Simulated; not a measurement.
Correlation energies from several functionals, in hartree. Species: Lu3+ [Xe] 4f14; Og [Rn] 5f14 6d10 7s2 7p6. Calculated with a radial shooting solver on a logarithmic mesh with Libxc functionals: non-relativistic Kohn-Sham, r2SCAN, spin-polarised, spherical densities, point nucleus; meta-GGA in the generalised Kohn-Sham scheme. Every spin shell is full or empty, so the densities are truly spherical. Functionals are evaluated on that one density, not self-consistently.

| functional | Lu3+ | Og |
|---|---|---|
| PW92 | -7.1132 | -12.885 |
| PZ | -7.1169 | -12.907 |
| Wigner | -3.7005 | -6.4050 |
| PBE | -4.1317 | -7.8600 |
| PBEsol | -4.6338 | -8.7236 |
| P86 | -4.6478 | -8.7862 |
| PW91 | -4.4420 | -8.3917 |
| AM05 | -6.6873 | -12.235 |
| TPSS | -4.1313 | -7.8543 |
| revTPSS | -4.1660 | -7.9088 |
| SCAN | -4.1781 | -7.9012 |
| r2SCAN | -4.1938 | -7.9053 |
| B95 | -5.1379 | -9.8526 |
| Tao-Mo | -4.0351 | -7.7231 |

Run times: of two timed runs behind this, the shorter took 0.38 s of wall time and the longer 0.51 s, on one thread (processor not recorded).
